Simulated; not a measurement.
Geometry (Å), basis def2-TZVPD:
```xyz
3

Zn    -0.11419     0.63407     0.80276
I     -0.16328     1.65911    -1.70722
I      0.22792    -2.01802     1.25283
```

Output of a run of the program:

```
WARN dft: RAYON_NUM_THREADS=1 ignored (pool sized by the plan → 1); use --threads N
Functional definition: wB97M-V
integrals: 0.16 GiB planned
1408 factors; their error is unknown
integrals: 0.19 GiB planned
309 factors; integrals over basis functions are off by at most 1.7e-4 eV
mean field: 2.03 GiB planned
mean field evaluation 1: about -64621.5312 eV, gradient 1.9e1 eV
mean field evaluation 2: about -64621.3113 eV, gradient 3.0e1 eV
mean field evaluation 4: about -64622.6278 eV, gradient 1.1e0 eV
mean field evaluation 8: about -64622.6510 eV, gradient 8.3e-2 eV
mean field evaluation 16: about -64622.9786 eV, gradient 1.3e-3 eV
mean field -64622.97855639 eV, -2374.8506589190 hartree, gradient 1.6e-5 eV, S^2 0.754164; 0 other end points of the search recorded, 0 dependent functions left out
the calculation of the forces begins
reference -64622.97862546 eV, -2374.8506614575 hartree; 41, 40 occupied and 128, 129 virtual orbitals, 1408 factors
Total energy: -64622.97862546 eV, -2374.8506614575 hartree
Atom 0 at    -0.114190     0.634067     0.802762 Å, force     0.023473    -0.130338    -0.165014 eV/Å
Atom 1 at    -0.163280     1.659112    -1.707223 Å, force     0.007442    -0.115101     0.227623 eV/Å
Atom 2 at     0.227916    -2.018018     1.252830 Å, force    -0.030915     0.245439    -0.062609 eV/Å
Dipole moment:    -0.010603     0.058878     0.074542 e Å
```

**Question.** Write an input that produces this run.

**Answer.** This is not unique; one that fits is 
Input:
```yaml
crystal:
  periodic: [false, false, false]
  atoms:
    - {symbol: Zn, position_ang: [-0.11419047, 0.63406690, 0.80276160]}
    - {symbol: I, position_ang: [-0.16328001, 1.65911186, -1.70722325]}
    - {symbol: I, position_ang: [0.22791613, -2.01801765, 1.25282989]}
basis:
  gaussian:
    orbitals: def2-TZVPD
hamiltonian:
  xc: {name: wB97M-V}
total_charge: -1
magnetization: {spin_polarized: true, initial_magnetization: 1}
output: {forces: true}
```
